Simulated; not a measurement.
The numbers below are computed, except where a source is named.
Question: The mean radii <r> (bohr) of the occupied orbitals of an atom or ion are listed with their occupations. Level of theory: scalar-relativistic Kohn-Sham, LB94 model potential, spin-polarised, spherical densities, finite nucleus; Fermi nuclear charge, rms radius of each element as measured or else 0.836 A^(1/3) + 0.57 fm (a radial shooting solver on a logarithmic mesh with Libxc functionals).

orbital  occ.      <r>
1s down     1  0.01502
1s up       1  0.01502
2s up       1  0.06316
2s down     1  0.06315
2p up       3  0.05789
2p down     3  0.05788
3s up       1   0.1618
3s down     1   0.1618
3p up       3   0.1640
3p down     3   0.1641
3d up       5   0.1485
3d down     5   0.1485
4s up       1   0.3322
4s down     1   0.3320
4p up       3   0.3471
4p down     3   0.3469
4d up       5   0.3469
4d down     2   0.3466

Name the element and its charge. Open shells, if any, are filled with parallel spins first.

Answer: Z = 86, radon, charge +43: Rn43+ in [Kr] 4d7. The 1s radius gives Z: for a bare nucleus <r> = (2 gamma + 1)/(2Z) with gamma = sqrt(1 - (Z/c)^2), 0.01487 bohr for Z = 86, and screening makes it slightly larger (0.01502 here). The occupations add up to 43, and the charge is Z minus that.

Cost: the calculation behind this took 0.35 s of wall time on one thread (processor not recorded).
